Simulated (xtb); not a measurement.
C3H7O (SMILES C[C](C)O), doublet, geometry from GFN2-xTB. Base run: xtb with GFN0-xTB.

xtb was given this input:
```
$ xtb mol.xyz --gfn 0 --uhf 1 --json

# file mol.xyz
11

O      0.00603261     1.39945068     0.10521327
C     -0.01052600     0.01737478     0.17269437
H      0.91691624     1.70866002     0.14601563
C     -1.34102772    -0.59836921    -0.06927069
C      1.24583048    -0.72781260    -0.10982389
H     -1.49928663    -0.83397408    -1.12962906
H      1.48877769    -0.74519186    -1.18250461
H     -2.11939352     0.09363073     0.24088969
H      2.09395553    -0.27939847     0.41110616
H     -1.43953471    -1.52700685     0.49162855
H      1.14464384    -1.75948281     0.21918865
```

The base run was repeated with changes; each row names its change, and settings that it needs were set with it.

```csv
change,ΔE vs base (kcal/mol)
base,0.000
acc = 1000,0.000
etemp = 1000,0.000
acc = 30,0.000
file = coord,0.000
```
